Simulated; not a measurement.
## Abstraction of H: SiH2(CH3)(CN) + SiCl3 → SiH(CH3)(CN) + SiHCl3

Species: SiH2(CH3)(CN), singlet; SiCl3 `Cl[Si](Cl)Cl`, doublet; SiH(CH3)(CN), doublet; SiHCl3 (trichlorosilane) `Cl[SiH](Cl)Cl`, singlet. A radical takes H: the energy is the difference in strength between two Si–H bonds in different surroundings.

Shapes, held fixed at every level: PBE0-D4/def2-TZVP. Programs: an electronic-structure code. The zero-point and thermal change to 298 K, harmonic and unscaled (PBE0-D4/def2-TZVP), is -1.0 kJ/mol.

```
                level                   kind  ΔH(298 K) (kJ/mol)  less CCSD(T)/CBS estimate core time (sum over the molecules)
     SPW92/def2-TZVPP                    LDA                +2.8                       +2.9                               13 s
  B3LYP-D4/def2-TZVPP          global hybrid                +4.3                       +4.4                               37 s
r2SCAN0-D4/def2-TZVPP          global hybrid                +0.1                       +0.2                               49 s
     CCSD(T)/def2-SVP  coupled cluster or CI                -4.2                       -4.1                               30 s
        CCSD/def2-SVP  coupled cluster or CI                -5.3                       -5.2                                  –
   CCSD(T)/def2-TZVPP  coupled cluster or CI                -0.6                       -0.5                            4.1 min
      CCSD/def2-TZVPP  coupled cluster or CI                -1.5                       -1.4                                  –
 CCSD(T)/CBS estimate  coupled cluster or CI                -0.1                        0.0                            6.4 min
```

The highest level, CCSD(T)/CBS estimate, gives ΔH(298 K) = -0.1 kJ/mol; the levels span -5.3 to +4.3. That is about zero within the method's error. They disagree on the sign: 3 of 8 are positive. The column of differences is taken from that level and isn't an error. No measured value is set beside it here. Spin contamination: SiH(CH3)(CN) (⟨S²⟩ up to 0.81). Open shells run unrestricted. The CBS estimate extrapolates MP2 from def2-TZVPP and def2-QZVPP and adds CCSD(T) − MP2 in the triple-zeta set, cores frozen. Core time is wall time times threads, on shared x86 and Arm servers, and rough.

Time and hardware: 24 of the runs behind this (inputs of 4 to 9 atoms) took 0.6 s to 1.9 min of wall time each (median 4.4 s), on 2 to 4 threads of AMD EPYC 7R13 or Arm Neoverse V2 (where recorded), plus one NVIDIA H100 GPU for 2 of the runs. Of these: CCSD(T)/def2-SVP single point (4 runs), 0.65 to 6.5 s each on 2 to 4 threads; PBE0-D4/def2-TZVP vibrational analysis (4 runs), 30 s to 1.9 min each on 2 to 4 threads. Launch command of the longest: `dft run in.yaml --threads 2 --pin off --events-out ev --progress --plain --max-ram 20480MiB --backend cpu`. The times give a sense of scale, and aren't a controlled comparison. Some hosts and some GPUs were shared, and the program was a development build.
